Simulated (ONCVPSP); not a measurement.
# PBE ONCV dataset for bromine (Br), scalar-relativistic all-electron reference.

ONCVPSP 4.0.1 input, shortened (lines: element, Z, core and valence counts, functional; n l f; lmax; l rc ep ncon nbas qcut; lloc lpopt rc5 dvloc0; l nproj debl; icmod fcfact rcfact), PBE, scalar-relativistic:

```
  Br 35.00    6    2        4      upf
    1    0    2.00
    2    0    2.00
    2    1    6.00
    3    0    2.00
    3    1    6.00
    3    2   10.00
    4    0    1.00
    4    1    6.00
    2
    0    1.45    0.00    5    9    4.30
    1    1.30    0.00    5    9    6.30
    2    1.30    0.19    4    8    6.30
    1    5    1.30    0.00
    0    1    1.20
    1    0    0.50
    2    2    0.40
    0    0.00    0.00
```

All-electron outer shells of the reference configuration (PBE, scalar-relativistic, ld1.x):

| shell | level (eV) | outermost node (bohr) | outermost maximum (bohr) |
| --- | --- | --- | --- |
| 3p | -175.07 | 0.21 | 0.48 |
| 3d | -68.27 | – | 0.43 |
| 4s | -20.93 | 0.67 | 1.41 |
| 4p | -8.46 | 0.70 | 1.66 |

**Question.** Does the generator finish with these settings?

**Answer.** No. ONCVPSP 4.0.1 stopped with "ERROR pspot: first pseudo wave function has node, program will stop": the optimised pseudo-wave of the first projector has a node, so the radial equation cannot be inverted for a potential. It happened in the d channel.

The ONCVPSP run behind this lasted 0.98 s of wall time on one thread (processor not recorded).
